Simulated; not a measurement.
Po XXVI, 59 electrons, occupied as [Kr] 4d10 4f13.

All-electron calculation, scalar-relativistic Kohn-Sham, SCAN, spin-polarised, spherical densities, finite nucleus; open shells are filled with parallel spins first (spin-orbit coupling, left out, can overturn this in heavy ions); meta-GGA in the generalised Kohn-Sham scheme; Fermi nuclear charge, rms radius 5.5628 fm. Program: a radial shooting solver on a logarithmic mesh with Libxc functionals.

Energy parts (hartree):
part                       energy
total                 -21921.3767
kinetic                24965.2691
electron-nucleus      -53352.1207
Hartree                 6844.2304
exchange-correlation    -378.7556

Orbitals (lengths in bohr, moments of r in powers of bohr; r(max) is where P^2 peaks):
| orbital | occ. | eigenvalue (hartree) | <r> | <r^4> | <1/r> | r(max) |
|---|---|---|---|---|---|---|
| 1s down | 1 | -3454.988 | 0.01554 | 3.138e-07 | 105.2 | 0.009479 |
| 1s up | 1 | -3454.988 | 0.01554 | 3.138e-07 | 105.2 | 0.009479 |
| 2s up | 1 | -645.2906 | 0.06534 | 0.00004470 | 24.76 | 0.05520 |
| 2s down | 1 | -645.2879 | 0.06534 | 0.00004470 | 24.76 | 0.05520 |
| 2p up | 3 | -554.1763 | 0.05965 | 0.00003772 | 21.55 | 0.04621 |
| 2p down | 3 | -554.1742 | 0.05965 | 0.00003772 | 21.55 | 0.04621 |
| 3s up | 1 | -175.6307 | 0.1684 | 0.001586 | 9.186 | 0.1555 |
| 3s down | 1 | -175.5943 | 0.1684 | 0.001585 | 9.188 | 0.1555 |
| 3p up | 3 | -149.5381 | 0.1707 | 0.001791 | 8.259 | 0.1562 |
| 3p down | 3 | -149.4979 | 0.1707 | 0.001789 | 8.261 | 0.1562 |
| 3d up | 5 | -123.7033 | 0.1549 | 0.001376 | 7.728 | 0.1275 |
| 3d down | 5 | -123.6688 | 0.1548 | 0.001374 | 7.730 | 0.1275 |
| 4s up | 1 | -59.19685 | 0.3664 | 0.03253 | 3.998 | 0.3481 |
| 4s down | 1 | -59.12272 | 0.3665 | 0.03256 | 3.996 | 0.3481 |
| 4p up | 3 | -50.49985 | 0.3890 | 0.04254 | 3.604 | 0.3671 |
| 4p down | 3 | -50.42896 | 0.3891 | 0.04261 | 3.602 | 0.3671 |
| 4d up | 5 | -40.65654 | 0.4028 | 0.05264 | 3.276 | 0.3706 |
| 4d down | 5 | -40.58595 | 0.4030 | 0.05276 | 3.274 | 0.3707 |
| 4f up | 7 | -29.92612 | 0.4004 | 0.05987 | 2.958 | 0.3262 |
| 4f down | 6 | -29.84945 | 0.4008 | 0.06018 | 2.955 | 0.3264 |

The highest occupied level is 4f down at -812.25 eV. The electron density at the nucleus is 3.481e+06 e/bohr^3 (large components only). The density falls to 0.001 e/bohr^3 at r = 1.30 bohr. Summed over all electrons, <r^2> = 6.206 bohr^2, which gives a Langevin (diamagnetic) susceptibility term of -4.92 x 10^-6 cm^3/mol. Spin moment in Bohr magnetons: 1. The spin density at the nucleus is -12.16 e/bohr^3 (1s 0.00, 2s -2.66, 3s -20.54, 4s 11.04). For comparison, the ionisation energy in NIST's Atomic Spectra Database is 800 eV (theoretical). In exact Kohn-Sham theory the highest level is minus the ionisation energy; the functional's error, spin-orbit coupling or QED terms that a run lacks, the filling of open shells and the uncertainty of a tabulated value can all part the two.

Empty levels of this run are not shown, since the potential may be unsettled where no density lies.

Cost: the run behind this needed 0.2 s on one thread (processor not recorded).
